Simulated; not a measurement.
Results of a calculation; reference values are marked as such.
Species: the curium ion Cm4+. Configuration: [Rn] 5f6 (the NIST ground configuration).

Code: a radial shooting solver on a logarithmic mesh with Libxc functionals. Model: scalar-relativistic Kohn-Sham, LDA (Slater exchange, Perdew-Wang correlation), spin-polarised, spherical densities, finite nucleus; open shells are filled with parallel spins first (spin-orbit coupling, left out, can overturn this in heavy ions); Fermi nuclear charge, rms radius 5.8153 fm.

Energy parts (Ry):
part                        energy
total                  -62362.7849
kinetic                 74598.7330
electron-nucleus      -158754.1699
Hartree                 22779.6340
exchange-correlation     -986.9821

Orbitals (lengths in bohr, moments of r in powers of bohr; <r^-3> diverges for s and p1/2; r(90%) holds 90 % of the orbital's charge):
| orbital | occ. | eigenvalue (Ry) | r(90%) | <r^-3> | <r^2> | <r> |
|---|---|---|---|---|---|---|
| 1s up | 1 | -9455.585 | 0.0238 | - | 0.0002320 | 0.01281 |
| 1s down | 1 | -9455.585 | 0.0238 | - | 0.0002320 | 0.01281 |
| 2s up | 1 | -1800.307 | 0.0841 | - | 0.003445 | 0.05374 |
| 2s down | 1 | -1800.304 | 0.0841 | - | 0.003445 | 0.05374 |
| 2p up | 3 | -1474.582 | 0.0830 | 57000 | 0.003150 | 0.05066 |
| 2p down | 3 | -1474.579 | 0.0830 | 57000 | 0.003150 | 0.05066 |
| 3s up | 1 | -463.2810 | 0.204 | - | 0.02208 | 0.1388 |
| 3s down | 1 | -463.2256 | 0.204 | - | 0.02207 | 0.1388 |
| 3p up | 3 | -373.7489 | 0.215 | 14060 | 0.02406 | 0.1439 |
| 3p down | 3 | -373.6914 | 0.215 | 14060 | 0.02406 | 0.1439 |
| 3d up | 5 | -300.7577 | 0.203 | 1501 | 0.02010 | 0.1312 |
| 3d down | 5 | -300.7110 | 0.203 | 1502 | 0.02010 | 0.1312 |
| 4s up | 1 | -123.3552 | 0.428 | - | 0.1009 | 0.2991 |
| 4s down | 1 | -123.3142 | 0.428 | - | 0.1009 | 0.2991 |
| 4p up | 3 | -94.13793 | 0.467 | 3783 | 0.1191 | 0.3240 |
| 4p down | 3 | -94.09985 | 0.467 | 3782 | 0.1191 | 0.3240 |
| 4d up | 5 | -66.40809 | 0.495 | 371.4 | 0.1292 | 0.3353 |
| 4d down | 5 | -66.36617 | 0.495 | 371.4 | 0.1292 | 0.3352 |
| 4f up | 7 | -37.65180 | 0.505 | 84.57 | 0.1251 | 0.3276 |
| 4f down | 7 | -37.59326 | 0.504 | 84.58 | 0.1249 | 0.3274 |
| 5s up | 1 | -30.55548 | 0.865 | - | 0.4204 | 0.6133 |
| 5s down | 1 | -30.37371 | 0.863 | - | 0.4187 | 0.6120 |
| 5p up | 3 | -21.29714 | 0.983 | 945.6 | 0.5375 | 0.6922 |
| 5p down | 3 | -21.07119 | 0.981 | 953.2 | 0.5350 | 0.6905 |
| 5d up | 5 | -12.00470 | 1.16 | 77.29 | 0.7309 | 0.8027 |
| 5d down | 5 | -11.74265 | 1.16 | 77.98 | 0.7283 | 0.8010 |
| 5f up | 6 | -3.51494 | 1.78 | 9.415 | 1.540 | 1.139 |
| 5f down | 0 | -3.25745 | 1.83 | 9.235 | 1.607 | 1.160 |
| 6s up | 1 | -7.08609 | 1.86 | - | 1.932 | 1.317 |
| 6s down | 1 | -6.85065 | 1.88 | - | 1.966 | 1.328 |
| 6p up | 3 | -4.74311 | 2.27 | 170.0 | 2.837 | 1.594 |
| 6p down | 3 | -4.56783 | 2.31 | 162.0 | 2.922 | 1.617 |

The highest occupied level is 5f up at -47.823 eV. The density falls to 0.001 e/bohr^3 at r = 3.28 bohr. The electron density at the nucleus is 9.607e+06 e/bohr^3 (large components only). Spin moment in Bohr magnetons: 6. The spin density at the nucleus is -19.86 e/bohr^3 (1s 0.04, 2s -4.07, 3s -17.68, 4s 12.85, 5s -70.55, 6s 59.56). Summed over all electrons, <r^2> = 46.14 bohr^2, which gives a Langevin (diamagnetic) susceptibility term of -36.5 x 10^-6 cm^3/mol.

Cost: the calculation behind this took 1.5 s of wall time on one thread (processor not recorded).
